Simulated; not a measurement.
Values are calculated unless marked as measured or tabulated.
The thorium anion Th- inside a hard spherical wall (all orbitals vanish at R), configuration held at [Rn] 6d3 7s2 and not refilled when levels cross. Code: a radial shooting solver on a logarithmic mesh with Libxc functionals. Model: scalar-relativistic Kohn-Sham, PBEsol, spin-polarised, spherical densities, point nucleus; open shells are filled with parallel spins first (spin-orbit coupling, left out, can overturn this in heavy ions). Eigenvalues in eV for spin up, with the zero of energy where the potential of the charges vanishes at infinity; a dash marks a level that is unbound or too diffuse for the functional's potential to be trusted. A positive occupied level is held by the wall or, in an anion where self-interaction has pushed it up, behind a barrier. The pressure on the wall is -dE/dV.

R (bohr)  E (hartree)  kinetic (hartree)    e(6s)    e(6p)   e(7s)   e(6d)  e(7p, empty)  e(7d, empty)  pressure (GPa)
15        -26441.0974          30855.140  -40.380  -18.028  -0.242   1.466         2.160         3.671         0.00457
12        -26441.0940          30855.158  -40.128  -17.779  -0.062   1.680         2.539         5.006          0.0394
10        -26441.0840          30855.212  -39.649  -17.312   0.284   2.078         3.160         6.756           0.216
6         -26440.8248          30856.296  -35.018  -12.960   4.658   6.102        10.124        20.534            15.2
3.5       -26437.3801          30869.487  -18.299    2.993  38.006  26.868        56.154        84.947             956
2.5       -26423.7560          30916.706   12.267   39.319  129.71  78.255        165.95        216.36           11400
2         -26395.7784          31006.214   62.190   102.39  275.00  162.00        330.38        400.31           55700

Cost: 7 timed runs behind this took 0.42 to 0.52 s of wall time each (median 0.43 s), on one thread of Arm Neoverse N1. The hosts were shared with other jobs, which can slow a run.
